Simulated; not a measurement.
Consider the ligand exchange at a Mg–N bond: `C[N](C)[Mg][NH2]` + H–F → `C[N](C)[Mg][F]` + NH₃.

Isolated molecules relaxed with PBE0-D4/def2-TZVP; ΔE leaves out vibrations. CCSD(T)/CBS adds triple-zeta CCSD(T) − MP2 to the extrapolated MP2 energy (def2 sets, frozen cores). This one scheme is used for every species. Functionals use def2-TZVPP. For Mg outer-core shells are correlated without core-valence functions, which leaves a few kJ/mol of doubt a bond. Each species was taken in one conformer, which may not be the lowest.

Task: Is it downhill or uphill in electronic energy at CCSD(T)/CBS, and by how much? (Estimate.)

Result: The calculation gave: Downhill: ΔE = -120.5 kJ/mol.

Task: What do these levels give: PBE-D4, revPBE-D4, r2SCAN, r2SCAN0, LC-ωPBE, MP2/def2-QZVPP? (Estimate.)

Result: the program gave: PBE-D4 -122.7, revPBE-D4 -122.6, r2SCAN -127.4, r2SCAN0 -125.7, LC-ωPBE -129.1, MP2/def2-QZVPP -121.5 kJ/mol.

Largest T1 diagnostic among the species: 0.011.

In def2-TZVPP, CCSD(T) changes the Hartree–Fock value by +13.2 kJ/mol (the triples alone add +1.7 kJ/mol) and MP2 changes it by +12.7 kJ/mol. At CCSD(T), def2-SVP lies −17.8 kJ/mol from the extrapolated value and def2-TZVPP +1.9 kJ/mol.

Wall-clock times of runs on species here (2 to 13 atoms): revPBE-D4/def2-TZVPP single point (4 runs), 0.15 to 1.4 s each; PBE0-D4/def2-TZVP vibrational analysis (4 runs), 1.2 s to 1.8 min each. They ran on 2 to 4 threads of various AMD EPYC and Intel Xeon processors (where recorded). Some hosts were shared, and the program was a development build.
